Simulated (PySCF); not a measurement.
Predicted microwave data (PBE0/pcSseg-1 in PySCF (dipole) on a GFN2-xTB geometry, gas phase) for one isomer of C5H10N2SSi:

```
Rotational constants : A = 2011, B = 801.4, C = 706.8 MHz
Dipole components    : |μa| = 4.50 D, |μb| = 0.27 D, |μc| = 0.00 D
Inertial defect      : -166.81 u·Å²
κ                    : -0.85
```

Question: Which structure is it? (One computed conformer of each.)
A. `C[Si](C)(C)c1cnns1`
B. `[CH3:1][CH2:2][c:3]1[cH:4][c:5]([S:6][SiH3:7])[n:8][nH:9]1` with C1–C2–C3–C4 -89°, C4–C5–S6–Si7 -178°
C. `[H]/[N:5]=[C:4](\[CH2:3][C:2]#[N:1])[CH2:6][CH2:7][S:8][SiH3:9]` with C2–C3–C4–N5 117°, C3–C4–C6–C7 -102°, C4–C6–C7–S8 65°, C6–C7–S8–Si9 -175°
D. `[CH3:1][S:2][C@@H:3]1[CH2:4][CH2:5][Si@@:6]1([NH2:7])[C:8]#[N:9]` with C1–S2–C3–C4 -75°, C5–Si6–N7–H 171° and -50°
E. `[N:1]#[C:2][CH2:3][C:4]1([NH:5][SiH2:6][SH:7])[CH2:8][CH2:9]1` with C2–C3–C4–N5 62°, C3–C4–N5–Si6 140°, C4–N5–Si6–S7 -179°, N5–Si6–S7–H 52°

Answer: A. It is C[Si](C)(C)c1cnns1, an asymmetric top, point group Cs. The candidates at the same level (rigid rotor, commonest isotopes):

| SMILES | A (MHz) | B (MHz) | C (MHz) | μa (D) | μb (D) | μc (D) | Δ (u·Å²) | point group | rotor |
| --- | --- | --- | --- | --- | --- | --- | --- | --- | --- |
| [H]/N=C(\CC#N)CCS[SiH3] | 2336 | 533.5 | 491.3 | 3.54 | 1.30 | 1.50 | -134.92 | C1 | near-prolate asymmetric top |
| C[Si](C)(C)c1cnns1 | 2011 | 801.4 | 706.8 | 4.50 | 0.27 | 0.00 | -166.81 | Cs | asymmetric top |
| CCc1cc(S[SiH3])n[nH]1 | 3434 | 578.8 | 522.6 | 3.92 | 1.76 | 0.28 | -53.31 | C1 | near-prolate asymmetric top |
| N#CCC1(N[SiH2]S)CC1 | 1694 | 677.8 | 525.1 | 1.32 | 3.62 | 1.93 | -81.58 | C1 | asymmetric top |
| CS[C@@H]1CC[Si@@]1(N)C#N | 1851 | 692.8 | 672.5 | 3.18 | 1.29 | 1.51 | -250.96 | C1 | near-prolate asymmetric top |

`CS[C@@H]1CC[Si@@]1(N)C#N` has B 14 % too low; `N#CCC1(N[SiH2]S)CC1` has C 26 % too low; `[H]/N=C(\CC#N)CCS[SiH3]` has B 33 % too low; `CCc1cc(S[SiH3])n[nH]1` has A 71 % too high. In the right answer the mirror of this Cs structure is the ab plane, so μc vanishes by symmetry. No structure here is proved a minimum.

Timing: 5 timed runs behind this (PBE0/pcSseg-1 NMR shielding; inputs of 19 atoms) took 37 s to 1.8 min of wall time each (median 64 s), on one thread of various Arm Neoverse and Intel Xeon processors. The hosts were shared, so the times are rough.
